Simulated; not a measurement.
Reactions of `[CH3][Al]([CH3])[AlH][Cl]`.

Calculated with an electronic-structure code (gas phase, PBE0-D4/def2-TZVP geometries, no zero-point term in ΔE). CCSD(T)/CBS adds triple-zeta CCSD(T) − MP2 to the extrapolated MP2 energy (def2 sets, frozen cores). This one scheme is used for every species. DFT in def2-TZVPP. For Ge outer-core shells are correlated without core-valence functions, which leaves a few kJ/mol of doubt a bond. Scalar relativity is left out up to krypton. Each species was taken in one conformer, which may not be the lowest. Close contacts that the SMILES don't draw, and that count in the energies: Cl···Al 2.55 Å in `[CH3][Al]([CH3])[O]BCl`.

```csv
reaction,HF/CBS(def2) (kJ/mol),PBE0-D4 (kJ/mol),MP2/CBS(def2) (kJ/mol),PBE-D4 (kJ/mol)
`[CH3][Al]([CH3])[AlH][Cl]` + `OBCl` → `[CH3][Al]([CH3])[O]BCl` + `[AlH2][Cl]`,-158,-146,-173,-142
`[CH3][Al]([CH3])[AlH][Cl]` + `C#C` → `C#[C][Al]([CH3])[CH3]` + `[AlH2][Cl]`,-76,-55,-74,-51
`[CH3][Al]([CH3])[AlH][Cl]` + `OBS` → `SB[O][AlH][Cl]` + `[CH3][AlH][CH3]`,-162,-124,-151,-118
`[CH3][Al]([CH3])[AlH][Cl]` + SiH₄ → `[SiH3][AlH][Cl]` + `[CH3][AlH][CH3]`,2,-1,0,-1
`[CH3][Al]([CH3])[AlH][Cl]` + GeH₄ → `[Cl][AlH][GeH3]` + `[CH3][AlH][CH3]`,-21,-20,-28,-19
```

Problem. Give the CCSD(T)/CBS values in the same order. (Best estimate.)

Solution. Computed: -161, -64, -140, 2, -23 kJ/mol.

Largest T1 diagnostic: 0.013, for `OBS`.

Wall-clock times of runs on species here (4 to 13 atoms): PBE-D4/def2-TZVPP single point (13 runs), 0.4 to 5.5 s each on 2 to 4 threads, plus one NVIDIA H100 GPU for one of the runs; PBE0-D4/def2-TZVP vibrational analysis (11 runs), 2.9 s to 3.2 min each on 2 to 4 threads. They ran on various AMD EPYC and Arm Neoverse processors (where recorded). Some hosts and some GPUs were shared with other jobs. The program was a development build.
